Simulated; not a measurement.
All-electron atom: Np2+ in [Rn] 5f5 (the NIST ground configuration).

All-electron calculation, Dirac Kohn-Sham, PBE, spin-unpolarised, spherical densities, point nucleus; open shells are shared between the two j in proportion to 2j + 1. Program: a radial shooting solver on a logarithmic mesh with Libxc functionals.

Energy parts (eV):
| part | energy |
|---|---|
| total | -785831.89 |
| kinetic | 970433.46 |
| electron-nucleus | -2034621.72 |
| Hartree | 291644.18 |
| exchange-correlation | -13287.81 |

Orbitals (lengths in bohr, moments of r in powers of bohr; <r^-3> diverges for s and p1/2):
orbital     occ.  eigenvalue (eV)  <r^-3>  small-component weight
1s1/2          2        -118948.3       -                1.31e-01
2s1/2          2        -22312.80       -                3.09e-02
2p1/2          2        -21516.37       -                3.10e-02
2p3/2          4        -17474.15   36750                2.61e-02
3s1/2          2        -5659.214       -                1.06e-02
3p1/2          2        -5298.647       -                1.06e-02
3p3/2          4        -4364.517    9158                9.13e-03
3d3/2          4        -3798.844    1631                9.02e-03
3d5/2          6        -3610.595    1248                8.66e-03
4s1/2          2        -1458.610       -                3.87e-03
4p1/2          2        -1295.892       -                3.77e-03
4p3/2          4        -1051.039    2430                3.21e-03
4d3/2          4        -793.5029   406.9                3.00e-03
4d5/2          6        -748.6548   302.7                2.86e-03
4f5/2          6        -410.0422   75.18                2.52e-03
4f7/2          8        -398.2465   70.27                2.47e-03
5s1/2          2        -333.0768       -                1.26e-03
5p1/2          2        -269.5240       -                1.16e-03
5p3/2          4        -210.9108   579.0                9.64e-04
5d3/2          4        -118.2844   80.25                7.68e-04
5d5/2          6        -109.6040   58.78                7.25e-04
5f5/2    2.14286         -14.7022   6.119                3.09e-04
5f7/2    2.85714         -13.8022   5.502                2.92e-04
6s1/2          2         -60.0137       -                2.99e-04
6p1/2          2         -41.8867       -                2.36e-04
6p3/2          4         -32.6576   86.79                1.78e-04

The highest occupied level is 5f7/2 at -13.802 eV. For comparison, the ionisation energy in NIST's Atomic Spectra Database is 19.7 eV (semi-empirical). In exact Kohn-Sham theory the highest level is minus the ionisation energy, but local and semilocal functionals leave it too shallow, through self-interaction and a potential that decays too fast; potentials with the right tail come closer.

Run on one thread of a shared host, so times are rough (Arm Neoverse N1): 0.29 s of CPU time, 0.29 s wall, 15 iterations on 2587 mesh points.

Beside tabulated values, note that spin-unpolarised runs miss the spin-polarisation part of the exchange energy of open shells.
